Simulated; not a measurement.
Species: Cf. Configuration: [Xe] 4f14 5d10 5f10 6s1 6p6 7s2 6d1 (not the ground configuration). Calculated with a radial shooting solver on a logarithmic mesh with Libxc functionals: scalar-relativistic Kohn-Sham, PBE, spin-polarised, spherical densities, point nucleus; open shells are filled with parallel spins first (spin-orbit coupling, left out, can overturn this in heavy ions).

Normalised radial functions P(r) = r R(r), r in bohr:

```
   r/bohr * 6s down, o 5f down (the largest magnitude, 1.06, reaches the edge; | marks zero, & curves that meet)
 0.002559                             o  *
 0.003524                             o   *
 0.004853                             o   *
 0.006736                             o  *
 0.009277                             o *
  0.01278                             &
  0.01759                           * o
  0.02423                         *   o
  0.03337                        *    o
  0.04632                          *  |o
  0.06379                             | &
  0.08784                             |   o  *
    0.121                             |    *  o
   0.1666                         *   |           o
   0.2313                   *         |            o
   0.3185                             *      o
   0.4386                       o     |             *
    0.604          o                  |        *
   0.8318    o          *             |
    1.155  *    o                     |
     1.59         *    o              |
     2.19                     &       |
    3.016                         o * |
    4.153                            o*
    5.765                             &
    7.939                             &
    10.93                             &
```

6s down (empty): eigenvalue -58.014 eV, 5 radial nodes at r = 0.0136, 0.0570, 0.147, 0.321, 0.687 bohr, <r> = 1.30 bohr, 90 % of the charge inside 1.85 bohr. 5f down: eigenvalue -6.017 eV, 1 radial node at r = 0.384 bohr, <r> = 1.17 bohr, 90 % of the charge inside 1.90 bohr.

Cost: the calculation behind this took 0.53 s of wall time on one thread (processor not recorded).
